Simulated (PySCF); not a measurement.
Ligands exchanged one at a time, Sn C2H5-H. Gas-phase values, no solvent. One relaxed conformer stands for each flexible species; it need not be the lowest. Strings in code marks are SMILES.

Calculation: ωB97X-D3(BJ)/def2-TZVP // B3LYP-D3(BJ)/def2-SVP (PySCF). Excitations are Tamm–Dancoff values on a coarser integration grid. The basis has no diffuse functions, so Rydberg states are missing or too high.

| species | S1–T1 gap (TDA) (eV) | S1 excitation (TDA) (eV) | S1 oscillator strength |
|---|---|---|---|
| 0 of 4 C2H5 replaced by H | 0.72 | 7.20 | 0.119 |
| 1 of 4 C2H5 replaced by H | 0.83 | 7.32 | 0.159 |
| 2 of 4 C2H5 replaced by H (`C[CH2][SnH2][CH2]C` (C–C–Sn–C torsion -180°, C–Sn–C–C torsion -178°)) | 0.94 | 7.41 | 0.057 |
| 3 of 4 C2H5 replaced by H | 1.10 | 7.60 | 0.255 |
| 4 of 4 C2H5 replaced by H | – | – | – |
